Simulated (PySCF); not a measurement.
PySCF input (M06-2X/def2-TZVPD):

```python
from pyscf import gto, scf, dft

mol = gto.M(
    atom='''
    Mg   -0.00000000   -0.00000000   -0.75868323
    F     0.00000000    0.00000000    1.01157765
    ''',
    basis='def2-tzvpd',
    charge=1,
    spin=0,
    verbose=4,
)

mf = dft.RKS(mol, xc='m062x').density_fit(auxbasis='def2-universal-jkfit')
mf.grids.level = 4
mf.conv_tol = 1e-9
mf.max_cycle = 100
mf.max_memory = 1500
mf.kernel()
if not mf.converged:
    mf = mf.newton()
    mf.kernel(mf.make_rdm1())
mf.analyze()
```

End of the output:

```
Extra cycle  E= -299.650176985612  delta_E= -2.39e-12  |g|= 7.18e-07  |ddm|= 2.5e-06
converged SCF energy = -299.650176985612
**** SCF Summaries ****
Total Energy =                        -299.650176985612120
Nuclear Repulsion Energy =              32.284020635060294
One-electron Energy =                 -478.380601838896382
Two-electron Energy =                  146.446404218223989
Two-electron Coulomb Energy =          173.190077905436056
DFT Exchange-Correlation Energy =      -26.743673687212063
HOMO-LUMO gap [eV] =                     7.887773076932397
**** MO energy ****
MO #1   energy= -47.9478918625891  occ= 2
MO #2   energy= -25.3572233544359  occ= 2
MO #3   energy= -3.6933397515302   occ= 2
MO #4   energy= -2.38588360351002  occ= 2
MO #5   energy= -2.38588360350999  occ= 2
MO #6   energy= -2.38233003324368  occ= 2
MO #7   energy= -1.41501037225166  occ= 2
MO #8   energy= -0.665326060255716 occ= 2
MO #9   energy= -0.638675726680705 occ= 2
MO #10  energy= -0.638675726680691 occ= 2
MO #11  energy= -0.348805410220699 occ= 0
MO #12  energy= -0.213158259643161 occ= 0
MO #13  energy= -0.213158259643114 occ= 0
MO #14  energy= -0.160851475691132 occ= 0
MO #15  energy= -0.105234928465658 occ= 0
MO #16  energy= -0.0709284769809729 occ= 0
MO #17  energy= -0.0709284769809541 occ= 0
MO #18  energy= -0.070594413125818 occ= 0
MO #19  energy= -0.0705943483464257 occ= 0
MO #20  energy= -0.0505761526651805 occ= 0
MO #21  energy= -0.0307490844994741 occ= 0
MO #22  energy= -0.0307490844993843 occ= 0
MO #23  energy= -0.000722171101444083 occ= 0
MO #24  energy= 0.0456537574279174 occ= 0
MO #25  energy= 0.0456537574279677 occ= 0
MO #26  energy= 0.055027255325798  occ= 0
MO #27  energy= 0.135522044849182  occ= 0
MO #28  energy= 0.140885141995693  occ= 0
MO #29  energy= 0.140885141995734  occ= 0
MO #30  energy= 0.249708449817199  occ= 0
MO #31  energy= 0.334461053771792  occ= 0
MO #32  energy= 0.334462090261071  occ= 0
MO #33  energy= 0.362273449873904  occ= 0
MO #34  energy= 0.362273449873938  occ= 0
MO #35  energy= 0.418061768565548  occ= 0
MO #36  energy= 0.418063651126544  occ= 0
MO #37  energy= 0.496967657222008  occ= 0
MO #38  energy= 0.596567522056019  occ= 0
MO #39  energy= 0.596567522056096  occ= 0
MO #40  energy= 0.613202259599108  occ= 0
MO #41  energy= 0.724801112375806  occ= 0
MO #42  energy= 0.72480111237582   occ= 0
MO #43  energy= 0.987784130313898  occ= 0
MO #44  energy= 1.00033346608786   occ= 0
MO #45  energy= 1.5727362337359    occ= 0
MO #46  energy= 1.60324420894793   occ= 0
MO #47  energy= 1.603244208948     occ= 0
MO #48  energy= 2.17011420113143   occ= 0
MO #49  energy= 2.17018936387014   occ= 0
MO #50  energy= 2.20603314253664   occ= 0
MO #51  energy= 2.20603314253675   occ= 0
MO #52  energy= 2.39086390251296   occ= 0
MO #53  energy= 3.2568576490657    occ= 0
MO #54  energy= 3.25685764906581   occ= 0
MO #55  energy= 3.47163609387719   occ= 0
MO #56  energy= 3.89257566121725   occ= 0
MO #57  energy= 4.51721639880289   occ= 0
MO #58  energy= 6.22622804957492   occ= 0
MO #59  energy= 6.22622831298363   occ= 0
MO #60  energy= 6.25514009309747   occ= 0
MO #61  energy= 6.25514009309752   occ= 0
MO #62  energy= 6.32032758499      occ= 0
MO #63  energy= 6.78795006060136   occ= 0
MO #64  energy= 6.78816192023504   occ= 0
MO #65  energy= 6.80278967059248   occ= 0
MO #66  energy= 6.80278967059249   occ= 0
MO #67  energy= 6.81352525970114   occ= 0
MO #68  energy= 6.81352525970122   occ= 0
MO #69  energy= 6.84443431747269   occ= 0
MO #70  energy= 8.33814211718814   occ= 0
MO #71  energy= 8.33837922292299   occ= 0
MO #72  energy= 8.36352150380246   occ= 0
MO #73  energy= 8.36352150380251   occ= 0
MO #74  energy= 8.46668490460844   occ= 0
MO #75  energy= 56.9708088026616   occ= 0
 ** Mulliken pop on meta-lowdin orthogonal AOs  **
 ** Mulliken pop  **
pop of  0 Mg 1s           1.99999
pop of  0 Mg 2s           1.99972
pop of  0 Mg 3s           0.15114
pop of  0 Mg 4s           0.00532
pop of  0 Mg 5s           0.00019
pop of  0 Mg 2px          1.99993
pop of  0 Mg 2py          1.99993
pop of  0 Mg 2pz          1.99978
pop of  0 Mg 3px          0.00677
pop of  0 Mg 3py          0.00677
pop of  0 Mg 3pz          0.00463
pop of  0 Mg 4px          0.00096
pop of  0 Mg 4py          0.00096
pop of  0 Mg 4pz          0.00237
pop of  0 Mg 5px          0.00187
pop of  0 Mg 5py          0.00187
pop of  0 Mg 5pz          0.00037
pop of  0 Mg 6px          0.00011
pop of  0 Mg 6py          0.00011
pop of  0 Mg 6pz          0.00063
pop of  0 Mg 3dxy         0.00000
pop of  0 Mg 3dyz         0.00080
pop of  0 Mg 3dz^2        0.00066
pop of  0 Mg 3dxz         0.00080
pop of  0 Mg 3dx2-y2      0.00000
pop of  0 Mg 4dxy         0.00000
pop of  0 Mg 4dyz         0.00282
pop of  0 Mg 4dz^2        0.00077
pop of  0 Mg 4dxz         0.00282
pop of  0 Mg 4dx2-y2      0.00000
pop of  0 Mg 5dxy         0.00000
pop of  0 Mg 5dyz         0.00119
pop of  0 Mg 5dz^2        0.00054
pop of  0 Mg 5dxz         0.00119
pop of  0 Mg 5dx2-y2      0.00000
pop of  1 F 1s            1.99999
pop of  1 F 2s            1.95528
pop of  1 F 3s            0.00183
pop of  1 F 4s            0.00002
pop of  1 F 5s            0.00036
pop of  1 F 6s            0.00041
pop of  1 F 2px           1.97015
pop of  1 F 2py           1.97015
pop of  1 F 2pz           1.86183
pop of  1 F 3px           0.00751
pop of  1 F 3py           0.00751
pop of  1 F 3pz           0.00319
pop of  1 F 4px           0.00007
pop of  1 F 4py           0.00007
pop of  1 F 4pz           0.00238
pop of  1 F 5px           0.00063
pop of  1 F 5py           0.00063
pop of  1 F 5pz           0.00224
pop of  1 F 3dxy          0.00000
pop of  1 F 3dyz          0.00283
pop of  1 F 3dz^2         0.00373
pop of  1 F 3dxz          0.00283
pop of  1 F 3dx2-y2       0.00000
pop of  1 F 4dxy          0.00000
pop of  1 F 4dyz          0.00248
pop of  1 F 4dz^2         0.00200
pop of  1 F 4dxz          0.00248
pop of  1 F 4dx2-y2       0.00000
pop of  1 F 5dxy          0.00000
pop of  1 F 5dyz          0.00187
pop of  1 F 5dz^2         0.00058
pop of  1 F 5dxz          0.00187
pop of  1 F 5dx2-y2       0.00000
pop of  1 F 4f-3          0.00000
pop of  1 F 4f-2          0.00000
pop of  1 F 4f-1          0.00002
pop of  1 F 4f+0          0.00003
pop of  1 F 4f+1          0.00002
pop of  1 F 4f+2          0.00000
pop of  1 F 4f+3          0.00000
 ** Mulliken atomic charges  **
charge of    0Mg =      1.80502
charge of    1F =     -0.80502

WARN: System has nonzero charge 1; the dipole moment is origin-dependent.
Location of origin: [0. 0. 0.]

Dipole moment(X, Y, Z, Debye): -0.00000, -0.00000, -9.61652
```
